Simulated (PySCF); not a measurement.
Computed IR spectrum (relative IR intensity) of a molecule C3H4O3. The structure is a stationary point at r2SCAN-D4/def2-SVP. One conformer was computed; it need not be the lowest. Level of theory: r2SCAN-D4/def2-SVP run with PySCF. Harmonic, unscaled wavenumbers; measured fundamentals usually lie a few per cent lower.

ν (cm⁻¹): 51 (vw), 369 (m), 919 (m), 986 (m), 1079 (s), 1106 (vs), 1154 (w), 1255 (vw), 1309 (m), 1394 (m), 1547 (vw), 1853 (vs), 2876 (s), 2984 (vs), 3018 (m), 3043 (m) (against the strongest line: vs over 80 %, s over 45 %, m over 15 %, w over 4 %, vw less)

Which structure fits?
A) O=C1OCCO1
B) O=CC1OCO1
C) CC1OC(=O)O1

B, O=CC1OCO1
